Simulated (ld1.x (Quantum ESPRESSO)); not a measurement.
europium: TM pseudisation with BLYP, fully relativistic reference atom.

* Element: europium
* Generator: ld1.x (Quantum ESPRESSO) 7.5
* Type: norm-conserving Troullier–Martins (Kleinman–Bylander form)
* Functional: BLYP
* Relativity: fully relativistic
* Frozen core: [Kr] 4d10
* Valence charge: 17
* Reference configuration: 4f7 5s2 5p6 5d0 6s1 6p1
* Partial waves: 5p (bound): rc 1.50 bohr; 5d (bound, empty): rc 3.30 bohr; 4f (bound): rc 1.25 bohr; 5s (bound): rc 2.20 bohr
* Local potential: the s channel
* Core correction: none

Open shells are filled in proportion to 2j + 1 (rel_dist='average').

Occupied shells without a wave of their own: 6p, 6s. They enter only through the test configuration that unscreens the potential.

**Question.** Does the generator finish with these settings?

**Answer.** No. ld1.x (Quantum ESPRESSO) 7.5 stopped with "run_pseudo: Errors in PS-KS equation": the pseudo-atom solver did not find the valence states with the expected number of nodes, which is the usual sign of a ghost state. Before that it printed "Warning: n=4, l=3 expected 0 nodes, found 1".

Time and hardware: the calculation behind this lasted 1.3 s of wall time on one thread (processor not recorded).
